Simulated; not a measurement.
All-electron atom: Fl I in [Rn] 5f14 6d10 7s2 7p2 (a chosen configuration; the ground configuration is not known).

Calculated with a radial shooting solver on a logarithmic mesh with Libxc functionals: scalar-relativistic Kohn-Sham, TASK exchange with Perdew-Wang LDA correlation, spin-polarised, spherical densities, finite nucleus; open shells are filled with parallel spins first (spin-orbit coupling, left out, can overturn this in heavy ions); meta-GGA in the generalised Kohn-Sham scheme; Fermi nuclear charge, rms radius 6.1 fm (estimated from 0.836 A^(1/3) + 0.57 fm).

Energy parts (eV):
part                       energy
total                 -1339784.68
kinetic                1802811.84
electron-nucleus      -3597268.80
Hartree                 473728.62
exchange-correlation    -19056.34

Orbitals (lengths in bohr, moments of r in powers of bohr; r(max) is where P^2 peaks; r(90%) holds 90 % of the orbital's charge):
orbital  occ.  eigenvalue (eV)       <r>    r(max)      <r^2>  r(90%)
1s up       1        -202068.6  0.009468  0.005008  0.0001318  0.0181
1s down     1        -202068.6  0.009468  0.005008  0.0001318  0.0181
2s down     1        -41569.87   0.03980   0.03307   0.001911  0.0632
2s up       1        -41569.86   0.03980   0.03307   0.001911  0.0632
2p up       3        -30810.55   0.04060   0.03107   0.002036  0.0669
2p down     3        -30810.54   0.04060   0.03107   0.002036  0.0669
3s up       1        -11216.89    0.1042   0.09616    0.01250   0.154
3s down     1        -11216.89    0.1042   0.09616    0.01250   0.154
3p up       3        -8350.059    0.1145    0.1054    0.01528   0.172
3p down     3        -8350.053    0.1145    0.1054    0.01528   0.172
3d up       5        -6671.146    0.1060   0.08760    0.01312   0.164
3d down     5        -6671.143    0.1060   0.08760    0.01312   0.164
4s up       1        -3246.642    0.2222    0.2134    0.05581   0.318
4s down     1        -3246.635    0.2222    0.2134    0.05581   0.318
4p up       3        -2317.485    0.2511    0.2406    0.07164   0.362
4p down     3        -2317.476    0.2511    0.2407    0.07164   0.362
4d up       5        -1677.286    0.2596    0.2436    0.07740   0.382
4d down     5        -1677.277    0.2596    0.2436    0.07740   0.382
4f up       7        -1091.351    0.2459    0.2049    0.06963   0.373
4f down     7        -1091.343    0.2459    0.2049    0.06963   0.373
5s up       1        -863.4098    0.4380    0.4249     0.2146   0.616
5s down     1        -863.3898    0.4380    0.4249     0.2146   0.616
5p up       3        -552.4382    0.5093    0.4894     0.2911   0.720
5p down     3        -552.4203    0.5093    0.4894     0.2911   0.720
5d up       5        -316.4576    0.5729    0.5375     0.3716   0.824
5d down     5        -316.4339    0.5728    0.5375     0.3716   0.824
6s up       1        -167.7550    0.8854    0.8359     0.8741    1.25
6s down     1        -167.7061    0.8856    0.8359     0.8746    1.25
5f up       7        -100.4958    0.6729    0.5880     0.5252    1.01
5f down     7        -100.4665    0.6729    0.5879     0.5253    1.01
6p down     3         -80.8375     1.110     1.017      1.381    1.58
6p up       3         -80.8095     1.110     1.017      1.381    1.58
6d up       5         -18.0179     1.556     1.292      2.805    2.34
6d down     5         -17.8171     1.524     1.290      2.663    2.26
7s up       1         -17.2884     2.209     1.893      5.546    3.24
7s down     1         -16.1052     2.090     1.858      4.908    3.00
7p up       2          -3.9131     3.417     2.806      13.41    5.12

The highest occupied level is 7p up at -3.913 eV. Spin moment in Bohr magnetons: 2. The spin density at the nucleus is -382.5 e/bohr^3 (1s -12.5, 2s 1.2, 3s 0.4, 4s -0.4, 5s 0.8, 6s 8.8, 7s -380.7).

The run behind this took 0.5 s of wall time on one thread (processor not recorded).
